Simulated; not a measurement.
Calculated with an electronic-structure code (gas phase, PBE0-D4/def2-TZVP geometries, no zero-point term in ΔE). CCSD(T)/CBS adds triple-zeta CCSD(T) − MP2 to the extrapolated MP2 energy (def2 sets, frozen cores). DFT in def2-TZVPP. B3LYP here is the variant with VWN-RPA as its local correlation; programs differ in this. For Ge, Se outer-core shells are correlated without core-valence functions, which leaves a few kJ/mol of doubt a bond. Scalar relativity is left out up to krypton. One conformer a species, not always the lowest.

Reaction (redistribution): `[CH3][GeH2][CH2]Cl` + `OCOB[SeH]` → `Cl[CH2][GeH2][SeH]` + `CBOCO`

`[CH3][GeH2][CH2]Cl`:

Cartesian coordinates in Å:
```
C -0.168 -1.104 -1.199
Ge -0.404 0.629 -0.344
C 0.343 0.571 1.478
Cl 2.066 0.113 1.434
H -0.520 -1.072 -2.231
H -0.729 -1.871 -0.663
H 0.888 -1.373 -1.195
H -1.900 0.992 -0.221
H 0.324 1.740 -1.120
H 0.275 1.541 1.968
H -0.174 -0.167 2.092
```

`OCOB[SeH]`:

```xyz
10

O     0.628   -2.036   -0.628
C     0.121   -0.925    0.006
O     0.399    0.232   -0.761
B     0.139    1.492   -0.376
Se   -0.666    2.081    1.300
H     0.175   -2.147   -1.470
H    -0.966   -0.985    0.151
H     0.624   -0.859    0.974
H     0.418    2.377   -1.127
H    -0.870    0.771    1.931
```

`Cl[CH2][GeH2][SeH]`:

Cartesian coordinates in Å:
```
Cl -0.135 0.697 2.355
C 0.343 1.029 0.678
Ge 0.416 -0.637 -0.367
Se -1.722 -1.601 -0.539
H -0.384 1.720 0.252
H 1.321 1.511 0.696
H 0.957 -0.329 -1.775
H 1.296 -1.653 0.369
H -2.091 -0.737 -1.668
```

`CBOCO`:

Cartesian coordinates in Å:
```
C -0.261 -2.105 -0.103
B 0.388 -0.690 -0.036
O -0.354 0.371 0.361
C 0.177 1.678 0.363
O -0.222 2.384 -0.759
H -0.195 -2.493 -1.126
H -1.306 -2.121 0.209
H 0.304 -2.814 0.512
H 1.545 -0.500 -0.319
H 1.269 1.645 0.339
H -0.170 2.151 1.289
H -1.177 2.493 -0.729
```

Problem. Is it downhill or uphill in electronic energy at CCSD(T)/CBS, and by how much? (Best estimate.)

Solution. The program gave: Downhill: ΔE = -13.3 kJ/mol.

Problem. What do these levels give: r2SCAN-D4, B3LYP-D4, ωB97X-V, ωB97M-V, B2PLYP, PBE, r2SCAN, HF/def2-TZVPP, MP2/def2-TZVPP, HF/def2-QZVPP, MP2/def2-QZVPP, CCSD/CBS(def2)? (Best estimate.)

Solution. The calculation gave: r2SCAN-D4 -15.4, B3LYP-D4 -20.1, ωB97X-V -18.4, ωB97M-V -19.5, B2PLYP -18.3, PBE -16.8, r2SCAN -15.7, HF/def2-TZVPP -29.3, MP2/def2-TZVPP -11.2, HF/def2-QZVPP -29.8, MP2/def2-QZVPP -12.2, CCSD/CBS(def2) -16.1 kJ/mol.

Largest T1 diagnostic among the species: 0.012.

In def2-TZVPP, CCSD(T) changes the Hartree–Fock value by +17.6 kJ/mol (the triples alone add +2.8 kJ/mol) and MP2 changes it by +18.2 kJ/mol.

Wall-clock times of runs on species here (9 to 12 atoms): PBE0-D4/def2-TZVPP single point (4 runs), 1.8 to 5.5 s each; r2SCAN-D4/def2-TZVPP single point (4 runs), 2.5 to 6.5 s each; B97M-V/def2-TZVPP single point, 8 s; wB97M-V/def2-TZVPP single point (4 runs), 6 to 16 s each; PBE0-D4/def2-TZVP relaxation (4 runs), 21 to 57 s each; CCSD(T)/def2-TZVPP single point (4 runs), 92 s to 4.3 min each. They ran on 4 threads of Arm Neoverse V1 or Intel Xeon Platinum 8559C. The hosts were shared with other jobs. The program was a development build.
